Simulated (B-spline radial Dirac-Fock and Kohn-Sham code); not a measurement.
The computed values come from a radial finite-basis atomic code: Dirac-Fock energy differences between relaxed states, corrected for Breit and QED terms. No correlation.

Q: Identify the element and charge state from the binding energies below (tabulated ground configuration; the least bound level is included).

```
level  binding energy (eV)
    K              50068.7
   L1              10814.1
   L3               9805.8
   M1               4262.7
 M2,3               4023.8
```

A: Sm⁴⁷⁺: Z = 62 with 15 electrons, [Ne] 3s2 3p3. The hydrogen-like estimate √(E/Ry) = 60.7 for the K level lies 1.3 below Z (screening lowers it, relativity raises it); the outermost level, at 4023.8 eV, fixes the charge.

Q: An atom or ion in its tabulated ground configuration has these computed binding energies (the last is its least bound level). Which is it?

```csv
level,binding energy (eV)
L1,6078.6
L2,5718.5
M2,1414.3
M3,1345.5
M5,1070.8
N3,472.3
"N4,5",379.6
```

A: Cs¹⁵⁺: Z = 55 with 40 electrons, [Kr] 4d4.

Q: An atom or ion in its tabulated ground configuration has these computed binding energies (the last is its least bound level). Which is it?

| level | binding energy (eV) |
| --- | --- |
| 1s | 89352.7 |
| 2s | 20728.5 |
| 2p1/2 | 20161.8 |
| 2p3/2 | 18174.0 |
| 3s | 8467.3 |

A: Hg⁶⁸⁺: Z = 80 with 12 electrons, [Ne] 3s2. The hydrogen-like estimate √(E/Ry) = 81.0 for the K level lies 1.0 above Z (screening lowers it, relativity raises it); the outermost level, at 8467.3 eV, fixes the charge.

Q: An atom or ion in its tabulated ground configuration has these computed binding energies (the last is its least bound level). Which is it?

```
level  binding energy (eV)
   N4               1440.4
   N5               1345.3
   N7                849.5
   O5                260.0
   P1                151.7
   O6                87.98
 P4,5                46.84
```

A: Bh⁴⁺: Z = 107 with 103 electrons, [Rn] 5f14 6d3.

Q: An atom or ion in its tabulated ground configuration has these computed binding energies (the last is its least bound level). Which is it?

| level | binding energy (eV) |
| --- | --- |
| 2s | 19477.9 |
| 2p1/2 | 18752.9 |
| 3s | 5887.0 |
| 3d5/2 | 4291.0 |
| 4s | 2375.9 |
| 4p1/2 | 2231.1 |
| 4f | 1500.6 |

A: Rn³⁶⁺: Z = 86 with 50 electrons, [Kr] 4d10 4f4.
